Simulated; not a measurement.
Results of a calculation; reference values are marked as such.
At II, configuration [Hg] 6p2 5f2 (not the ground configuration).

Level of theory: scalar-relativistic Kohn-Sham, BLYP, spin-polarised, spherical densities, point nucleus; open shells are filled with parallel spins first (spin-orbit coupling, left out, can overturn this in heavy ions) (a radial shooting solver on a logarithmic mesh with Libxc functionals).

Energy parts (Ry):
part                        energy
total                  -45735.1121
kinetic                 52289.9162
electron-nucleus      -114535.2098
Hartree                 17333.5099
exchange-correlation     -823.3284

Orbitals (lengths in bohr, moments of r in powers of bohr; <r^-3> diverges for s and p1/2):
orbital,occ.,eigenvalue (Ry),<1/r>,<r>,<r^4>,<r^-3>
1s up,1,-7053.706,107.4,0.01527,2.946e-07,-
1s down,1,-7053.703,107.4,0.01527,2.946e-07,-
2s up,1,-1279.766,25.25,0.06427,0.00004188,-
2s down,1,-1279.765,25.25,0.06427,0.00004188,-
2p up,3,-1088.249,21.86,0.05882,0.00003568,34200
2p down,3,-1088.246,21.86,0.05882,0.00003568,34200
3s up,1,-313.1556,9.346,0.1659,0.001493,-
3s down,1,-313.1530,9.346,0.1659,0.001493,-
3p up,3,-258.8462,8.373,0.1685,0.001698,8045
3p down,3,-258.8432,8.373,0.1685,0.001698,8045
3d up,5,-206.0893,7.834,0.1528,0.001304,952.7
3d down,5,-206.0867,7.834,0.1528,0.001304,952.7
4s up,1,-74.67064,4.043,0.3632,0.03180,-
4s down,1,-74.66669,4.043,0.3632,0.03180,-
4p up,3,-56.89208,3.612,0.3884,0.04311,2020
4p down,3,-56.88803,3.612,0.3884,0.04310,2020
4d up,5,-37.13142,3.255,0.4064,0.05656,213.7
4d down,5,-37.12696,3.255,0.4064,0.05655,213.7
4f up,7,-15.51136,2.883,0.4177,0.08083,45.01
4f down,7,-15.50623,2.883,0.4177,0.08077,45.01
5s up,1,-14.92052,1.744,0.7880,0.6870,-
5s down,1,-14.90847,1.744,0.7878,0.6859,-
5p up,3,-9.78944,1.500,0.8946,1.185,410.8
5p down,3,-9.77563,1.501,0.8938,1.178,411.2
5d up,5,-4.10873,1.172,1.119,3.306,31.05
5d down,5,-4.08015,1.178,1.113,3.205,31.36
5f up,2,-0.21914,0.2821,4.880,1845,0.2681
6s up,1,-2.55590,0.6866,1.878,22.64,-
6s down,1,-2.44987,0.6928,1.868,22.39,-
6p up,2,-1.50472,0.5430,2.337,56.37,52.67
6p down,0,-1.38712,0.5416,2.350,58.58,52.71

The highest occupied level is 5f up at -2.982 eV. The configuration is held as typed, so some empty levels lie below it. Summed over all electrons, <r^2> = 107.7 bohr^2, which gives a Langevin (diamagnetic) susceptibility term of -85.3 x 10^-6 cm^3/mol. Spin moment in Bohr magnetons: 4.

Run time: the calculation behind this took 0.41 s (wall time) on one thread (processor not recorded).
